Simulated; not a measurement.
Consider the isomerisation: `CNB[SiH2]C` → `CBN(C)[SiH3]`.

Calculated with an electronic-structure code (gas phase, PBE0-D4/def2-TZVP geometries, no zero-point term in ΔE). CBS: MP2 limit from def2 TZ/QZ plus the TZ coupled-cluster correction, frozen cores. Functionals use def2-TZVPP. B3LYP here is the variant with VWN-RPA as its local correlation; programs differ in this. HSE06 is defined as in plane-wave codes. One conformer a species, not always the lowest.

```csv
level,ΔE (kcal/mol),difference from CCSD(T)/CBS
LDA (SPW92),-10.5,2.2
PBE-D4,-8.9,3.8
revPBE-D4,-9.6,3.1
r2SCAN-D4,-11.3,1.4
B97M-V,-12.0,0.7
PBE0-D4,-10.2,2.5
B3LYP-D4,-12.4,0.3
r2SCANh-D4,-11.6,1.1
r2SCAN0-D4,-12.1,0.6
HSE06-D4,-10.2,2.5
BHLYP-D4,-14.1,-1.4
CAM-B3LYP-D4,-13.2,-0.5
ωB97X-V,-12.1,0.6
ωB97M-V,-13.0,-0.3
B2PLYP,-12.7,0.0
PBE-QIDH,-12.3,0.4
PBE,-8.2,4.5
revPBE,-7.2,5.5
BLYP,-10.1,2.6
r2SCAN,-11.1,1.6
PBE0,-9.7,3.0
B3LYP,-11.3,1.4
HSE06,-9.7,3.0
BHLYP,-13.3,-0.6
CAM-B3LYP,-12.6,0.1
HF/def2-SVP,-14.0,-1.3
MP2/def2-SVP,-13.7,-1.0
CCSD/def2-SVP,-12.3,0.4
CCSD(T)/def2-SVP,-12.1,0.6
HF/def2-TZVPP,-15.0,-2.3
MP2/def2-TZVPP,-14.5,-1.8
SCS-MP2/def2-TZVPP,-14.4,-1.7
CCSD/def2-TZVPP,-13.0,-0.3
CCSD(T)/def2-TZVPP,-12.8,-0.1
HF/def2-QZVPP,-15.2,-2.5
MP2/def2-QZVPP,-14.5,-1.8
SCS-MP2/def2-QZVPP,-14.4,-1.7
HF/CBS(def2),-15.2,-2.5
MP2/CBS(def2),-14.4,-1.7
CCSD/CBS(def2),-13.0,-0.3
CCSD(T)/CBS,-12.7,0
```

(1) What do rigid-rotor, harmonic-oscillator terms from PBE0-D4/def2-TZVP frequencies (298.15 K, 1 bar) make of the CCSD(T)/CBS value? (Estimate.)

Largest T1 diagnostic among the species: 0.013.

Results:

(1) The calculation gave: ΔZPE = -1.6 kcal/mol, ΔH = -14.3 kcal/mol, ΔS = 3 J/(mol·K), ΔG = -14.6 kcal/mol.

From BLYP to BHLYP (50 % exact exchange), in def2-TZVPP and without D4, ΔE moves by −3.2 kcal/mol. Leaving LDA and LC-ωPBE aside and taking each functional with its dispersion term where it has one, the values spread over 5.1 kcal/mol, from BHLYP-D4 to PBE-D4. LDA lies −2.3 kcal/mol from PBE without D4. The D4 term adds −1.1 kcal/mol with B3LYP and −0.6 kcal/mol with PBE0; it sums over pairs of atoms, weighted by their polarisabilities, and B3LYP, whose exchange is more repulsive, gets the larger term.

CCSD(T)/CBS has its own doubt, a few kJ/mol and more with outer-core shells, so smaller differences from it don't rank the levels.

Wall-clock times of runs on species here (15 atoms): revPBE-D4/def2-TZVPP single point (2 runs), 2 to 2.5 s each; PBE0-D4/def2-TZVPP single point (2 runs), 2.7 to 3.5 s each; r2SCAN0-D4/def2-TZVPP single point (2 runs), 3.9 to 5.5 s each; CCSD(T)/def2-SVP single point (2 runs), 6 to 7 s each; PBE0-D4/def2-TZVP relaxation (2 runs), 21 s each; CCSD(T)/def2-TZVPP single point (2 runs), 6.9 to 9.7 min each. They ran on 4 threads of AMD EPYC 7B13 or Intel Xeon Platinum 8581C. The hosts were shared with other jobs. The program was a development build.
